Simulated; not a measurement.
Species: BHCl₂, charge 0, singlet. BHCl2 (dichloroborane, SMILES ClBCl).
B3LYP-D3(BJ)/def2-TZVP minimum from the program:
```xyz
4

B     -0.5037    -0.3164    -0.3712
H     -1.3524    -0.8497    -0.9967
Cl    -0.3567     1.4186    -0.4260
Cl     0.5844    -1.2755     0.5938
```

Atomisation energy term by term, kcal/mol (programs: the program). Radicals and triplets start from unrestricted determinants; spin-orbit coupling is neglected. Cores are frozen in correlated methods. Rows without X2C or -DK are non-relativistic. CBS(X,Y): correlation extrapolated as X^-3, Hartree-Fock from the larger set (Q,5: extrapolated as (X+1)exp(-9√X)). A bracket is a step between two methods taken in the basis named. '+ core + X2C': CCSD(T) terms for core correlation (cc-pwCVTZ, 1s frozen past Ne) and scalar relativity (cc-pVTZ-DK). Where a partner has so few electrons that a lower coupled-cluster level is exact, that level stands in.

```json
[
 {"term": "Hartree-Fock", "basis": "CBS(cc-pV(Q+d)Z,cc-pV(5+d)Z)", "kcal/mol": "244.61"},
 {"term": "CCSD correlation", "basis": "CBS(cc-pV(Q+d)Z,cc-pV(5+d)Z)", "kcal/mol": "61.94"},
 {"term": "(T)", "basis": "CBS(cc-pV(Q+d)Z,cc-pV(5+d)Z)", "kcal/mol": "6.82"},
 {"term": "CCSDT(Q) - CCSD(T)", "basis": "cc-pV(T+d)Z", "kcal/mol": "0.03"},
 {"term": "core correlation", "basis": "cc-pwCVTZ", "kcal/mol": "1.53"},
 {"term": "scalar relativity", "basis": "X2C, cc-pVTZ-DK", "kcal/mol": "-0.50"},
 {"term": "minus zero-point energy", "basis": "B3LYP-D3(BJ)/def2-TZVP, harmonic", "kcal/mol": "-9.30"},
 {"term": "sum: D0", "basis": "", "kcal/mol": "305.1"}
]
```

The step beyond CCSD(T) by other levels: CCSDT(Q) in cc-pV(D+d)Z 0.28 kcal/mol.
